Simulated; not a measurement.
Input (RPA@PBE/cc-pVQZ):

Input:
```yaml
crystal:
  periodic: [false, false, false]
  atoms:
    - {symbol: C, position_ang: [1.53788800, -0.00507245, 0.00900371]}
    - {symbol: C, position_ang: [0.06007826, 0.06220676, -0.07739376]}
    - {symbol: C, position_ang: [-0.99362372, 0.71357322, 0.32251957]}
    - {symbol: C, position_ang: [-1.10452683, -0.84476233, -0.24609088]}
    - {symbol: H, position_ang: [1.80518062, -0.92399338, 0.55106033]}
    - {symbol: H, position_ang: [2.00061200, -0.08763088, -0.98291102]}
    - {symbol: H, position_ang: [1.97797608, 0.85910783, 0.52264672]}
    - {symbol: H, position_ang: [-1.28372466, 1.35963751, 1.14481047]}
    - {symbol: H, position_ang: [-1.49893834, -0.76279241, -1.28383829]}
basis:
  gaussian:
    orbitals: cc-pVQZ
hamiltonian:
  xc: pbe
total_charge: -1
magnetization: {spin_polarized: false}
correlation: {method: rpa, electrons: outside_noble_gas}
```

Output:

```
Functional definition: PBE
integrals: 1.79 GiB planned
2152 factors; integrals over basis functions are off by at most 1.0e-3 eV
mean field: 3.19 GiB planned
mean field evaluation 1: about -4212.6674 eV, gradient 5.5e1 eV
mean field evaluation 2: about -4212.6644 eV, gradient 5.5e1 eV
mean field evaluation 4: about -4217.0903 eV, gradient 3.6e1 eV
mean field evaluation 8: about -4220.7867 eV, gradient 1.6e0 eV
mean field evaluation 16: about -4220.7914 eV, gradient 8.2e-4 eV
mean field evaluation 32: about -4181.3969 eV, gradient 5.7e1 eV
mean field -4220.79140401 eV, -155.1112231423 hartree, gradient 2.2e-6 eV, S^2 0.000000; 1 other end points of the search recorded, 0 dependent functions left out
4 core orbitals not correlated
reference -4195.58083717 eV, -154.1847518991 hartree; 11, 11 occupied and 355, 355 virtual orbitals, 2152 factors
Total energy: -4227.74673182 eV, -155.3668267248 hartree
```
